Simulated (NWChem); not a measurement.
System: C$_{2}$H$_{3}$FO$_{2}$Si; SMILES F[C@@H]1[SiH2]OC1=O

```xyz
9

O     -1.1984     1.7316    -0.1102
C     -0.6890     0.6766     0.0729
O     -1.2990    -0.5438    -0.0261
Si     0.1738    -1.4486    -0.0827
C      0.7604     0.2915     0.4268
F      1.7269     1.0066    -0.1928
H      0.5075    -1.9095    -1.4529
H      0.1918    -2.5497     0.9125
H      0.8754     0.3692     1.5250
```
Atoms are numbered in this order, from 1.

Program: NWChem. All runs use the structure optimised with PBE0/def2-SVP. Level SCAN/def2-SVP: energy and gradient on several grids; changes count from the extra-fine grid, which is no exact limit either.

| grid | size of the energy change (μHa) | largest change of a gradient component (μHa/bohr) | time, medium = 1 (rough) |
|---|---|---|---|
| xcoarse | 10000 | 5000 | about 1 |
| coarse | 500 | 4000 | about 1 |
| medium | 5000 | 1000 | about 1 |
| fine | 800 | 500 | about 1 |
| xfine | < 10 | < 30 | 3 |
